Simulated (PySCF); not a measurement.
C$_{3}$H$_{9}$As, charge +1, doublet, geometry from GFN2-xTB (a state made from the parent by changing its charge; the spin is typed, not shown lowest). Base run: PBE0/STO-3G (PySCF).

Input for PySCF:
```python
from pyscf import gto, scf, dft

mol = gto.Mole()
mol.atom = '''
    C    -0.37747821    1.81482726   -0.15372646
    As   -0.05226054   -0.05411573    0.33937360
    C     1.78721248   -0.48046998   -0.18638596
    C    -1.24021117   -1.15881631   -0.76075002
    H    -0.18244450    1.90767660   -1.22543407
    H     0.28877282    2.47820117    0.39624212
    H    -1.41002249    2.09190232    0.05472927
    H     1.86953803   -0.29770573   -1.26111200
    H     2.01391013   -1.52495551    0.02356399
    H     2.49468098    0.15316669    0.34687288
    H    -1.02591539   -0.92532171   -1.80706447
    H    -1.05748557   -2.21693148   -0.57805978
    H    -2.28357480   -0.93345919   -0.54389215
'''
mol.basis = 'sto-3g'
mol.charge = 1
mol.spin = 1
mol.verbose = 4
mol.build()

mf = dft.UKS(mol)
mf.xc = 'pbe0'
mf.kernel()
```

Variants of this job, named by their change:

```json
[
 {"change": "base", "basis functions": "42", "E (Eh)": "-2328.36874", "HOMO (eV)": "-12.17"},
 {"change": "basis = jorge-DZP-DKH; relativity = spin-free X2C; nucleus = Gaussian (with mol.nucmod = 'G')", "basis functions": "133", "E (Eh)": "-2379.70694", "HOMO (eV)": "-13.03"},
 {"change": "basis = x2c-SVPall; relativity = spin-free X2C", "basis functions": "119", "E (Eh)": "-2379.36798", "HOMO (eV)": "-13.01"},
 {"change": "basis = x2c-TZVPall; relativity = spin-free X2C", "basis functions": "195", "E (Eh)": "-2379.89191", "HOMO (eV)": "-12.94"},
 {"change": "basis = x2c-SVPall; relativity = spin-free X2C; nucleus = Gaussian (with mol.nucmod = 'G')", "basis functions": "119", "E (Eh)": "-2379.35601", "HOMO (eV)": "-13.01"},
 {"change": "basis = x2c-SVPall; relativity = none", "basis functions": "119", "E (Eh)": "-2344.36565", "HOMO (eV)": "-13.08"},
 {"change": "basis = x2c-TZVPall; relativity = none", "basis functions": "195", "E (Eh)": "-2343.57265", "HOMO (eV)": "-12.97"},
 {"change": "basis = jorge-DZP-DKH; relativity = spin-free X2C", "basis functions": "133", "E (Eh)": "-2379.72073", "HOMO (eV)": "-13.03"},
 {"change": "basis = x2c-TZVPall; relativity = spin-free X2C; nucleus = Gaussian (with mol.nucmod = 'G')", "basis functions": "195", "E (Eh)": "-2379.87881", "HOMO (eV)": "-12.94"},
 {"change": "basis = jorge-DZP-DKH; relativity = none", "basis functions": "133", "E (Eh)": "-2349.10007", "HOMO (eV)": "-13.06"}
]
```

Absolute energies of different levels of theory aren't comparable as measures of quality.

Open shells are given as the SCF converged; they aren't shown to be the lowest states, and a large step between rows can be another state.

Basis sets contracted for a relativistic Hamiltonian are a mismatch without it, so the rows without relativity aren't non-relativistic limits. No row has spin-orbit coupling; sets with core potentials leave out the core electrons.
